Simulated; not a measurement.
Reactions of `[SiH3]N=[C]1[CH2][GeH2]1`.

Calculated with an electronic-structure code (gas phase, PBE0-D4/def2-TZVP geometries, no zero-point term in ΔE). CBS: MP2 limit from def2 TZ/QZ plus the TZ coupled-cluster correction, frozen cores. This one scheme is used for every species. Double bonds are as drawn, so ΔE can hold a change between cis and trans. Functionals use def2-TZVPP. Elements past krypton have def2 core potentials. For Ge, In, Sn outer-core shells are correlated without core-valence functions, which leaves a few kJ/mol of doubt a bond. Scalar relativity is left out up to krypton. Each species was taken in one conformer, which may not be the lowest.

```json
{"reaction": "`[SiH3]/N=[C]1/[CH2][GeH2]1` + `[OH][In]([SH])[Cl]` → `[SiH3][O][In]([SH])[Cl]` + `N=[C]1[CH2][GeH2]1`", "PBE-D4 (kJ/mol)": "-31", "CCSD(T)/CBS(def2) (kJ/mol)": "-50"}
{"reaction": "`[SiH3]/N=[C]1/[CH2][GeH2]1` + `[AlH2][Cl]` → `[SiH3][AlH][Cl]` + `N=[C]1[CH2][GeH2]1`", "PBE-D4 (kJ/mol)": "30", "CCSD(T)/CBS(def2) (kJ/mol)": "44"}
{"reaction": "`[SiH3]/N=[C]1/[CH2][GeH2]1` + `NC(N)S` → `NC(S)N[SiH3]` + `N=[C]1[CH2][GeH2]1`", "PBE-D4 (kJ/mol)": "8", "CCSD(T)/CBS(def2) (kJ/mol)": "3"}
{"reaction": "`[SiH3]/N=[C]1/[CH2][GeH2]1` + `[NH2][SnH3]` → `[SiH3][NH][SnH3]` + `N=[C]1[CH2][GeH2]1`", "PBE-D4 (kJ/mol)": "4", "CCSD(T)/CBS(def2) (kJ/mol)": "-7"}
{"reaction": "`[SiH3]/N=[C]1/[CH2][GeH2]1` + `OCS` → `[SiH3]OCS` + `N=[C]1[CH2][GeH2]1`", "PBE-D4 (kJ/mol)": "-27", "CCSD(T)/CBS(def2) (kJ/mol)": "-36"}
```

Largest T1 diagnostic: 0.015, for `[OH][In]([SH])[Cl]`.

Wall times of runs on species here (4 to 13 atoms): PBE-D4/def2-TZVPP single point (12 runs), 0.5 to 4.6 s each; PBE0-D4/def2-TZVP vibrational analysis (9 runs), 2.9 s to 4.2 min each. They ran on 2 to 4 threads of various AMD EPYC, Arm Neoverse and Intel Xeon processors (where recorded). Some hosts were shared, so the times are rough. The program was a development build.
